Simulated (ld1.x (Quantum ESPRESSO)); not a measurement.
## What the settings do to the TM potential of No (Z = 102)

Base potential:

```json
{
  "Element": "nobelium",
  "Generator": "ld1.x (Quantum ESPRESSO) 7.5",
  "Type": "norm-conserving Troullier–Martins (Kleinman–Bylander form)",
  "Functional": "LDA (PZ)",
  "Relativity": "scalar-relativistic",
  "Frozen core": "[Xe] 4f14 5d10",
  "Valence charge": "24",
  "Reference configuration": "5f13 6s2 6p6 6d1 7s2 7p0",
  "Partial waves": "6s (bound): rc 1.95 bohr; 6p (bound): rc 1.70 bohr; 6d (bound): rc 2.90 bohr; 5f (bound): rc 1.20 bohr",
  "Local potential": "all-electron potential smoothed inside 1.60 bohr (lloc = -2)",
  "Core correction": "a·sin(br)/r model core inside 1.25 bohr"
}
```

Occupied shells without a wave of their own: 7s. They enter only through the test configuration that unscreens the potential, and ld1.x also counts them in the model core charge.

All-electron outer shells of the reference configuration (LDA (PZ), scalar-relativistic, ld1.x):

```csv
shell,level (eV),outermost node (bohr),outermost maximum (bohr)
5p,-308.63,0.35,0.59
5d,-152.63,0.36,0.65
6s,-68.94,0.64,1.09
6p,-29.43,0.73,1.33
5f,-11.13,0.36,0.78
7s,-5.27,1.43,2.93
6d,-1.58,0.87,2.14
7p,-1.16,1.89,4.60
```

Cutoffs, loose and tight: the cutoffs (Ry, on a coarse ladder) from which the occupation-weighted sum of valence levels, in a spherical-Bessel basis at the reference potential, stays within 10 and 1 mRy of its value at 400 Ry. They do not see the model core or the augmentation charge, which bear on the density cutoff. Test errors are all-electron minus pseudo excitation energies from the reference, over the configurations 5f14 6s2 6p6 6d0 7s2 7p0; 5f14 6s2 6p6 6d0 7s1 7p0; 5f14 6s2 6p6 6d0 7s0 7p0; 5f14 6s2 6p6 6d0 7s0 7p2; 5f14 6s2 6p6 6d0 7s1 7p1; 5f14 6s2 6p6 6d0.5 7s1.5 7p0; 5f14 6s2 6p6 6d0 7s0 7p1 (two spin-polarised tests are not counted in the largest error). A dash means not determined; rows that change the core or the reference have their own tests.

With those shells counted twice in exchange and correlation these files are broken, and their errors move erratically; no question is asked of them.

A true bound ghost makes a file unfit for plane-wave use even where its test errors are small: the radial tests pick states by their node count and pass the ghost by. Where a test does run into it, the solver fails or the error is huge.

```csv
change,outcome,"cutoff, loose","cutoff, tight",bound ghosts,largest test error (meV)
base,generated,200 Ry,300 Ry,none,-1064
"all radii but the core radius scaled by about 1.15 (s 2.26, p 1.96, d 3.34, f 1.38 bohr); local potential all-electron potential smoothed inside 1.84 bohr (lloc = -2)",failed: run_pseudo: Errors in PS-KS equation,–,–,–,–
wave 6d (bound): rc 2.90 bohr becomes 6d (bound): rc 3.82 bohr,generated,200 Ry,300 Ry,none,-1101
"core [Xe] 4f14 5d10 6s2, valence charge 22; reference 5f14 6p6 6d0 7s0 7p0; waves now 7s (bound): rc 2.60 bohr; 6p (bound): rc 1.65 bohr; 5f (bound): rc 1.55 bohr; 6d (bound): rc 2.25 bohr; local potential the d channel; core correction Bessel-smoothed model core, default radius (core density twice the valence density)",generated,140 Ry,230 Ry,s,-274 over the solved tests; 4 of 9 tests not solved or not reliable
wave 5f (bound): rc 1.20 bohr becomes 5f (bound): rc 1.42 bohr,generated,160 Ry,260 Ry,none,-1053
functional PBEsol,generated,200 Ry,300 Ry,none,-8529
wave 6s (bound): rc 1.95 bohr becomes 6s (bound): rc 1.22 bohr,failed: run_pseudo: Errors in PS-KS equation,–,–,–,–
local potential all-electron potential smoothed inside 3.28 bohr (lloc = -2),"generated, misses its reference levels by 1.52 eV",200 Ry,300 Ry,none,+3043
```

Cost: 8 timed runs behind this (2 unconverged or failed) lasted 0.82 to 7.1 s of wall time each (median 3.7 s), on one thread (processor not recorded).
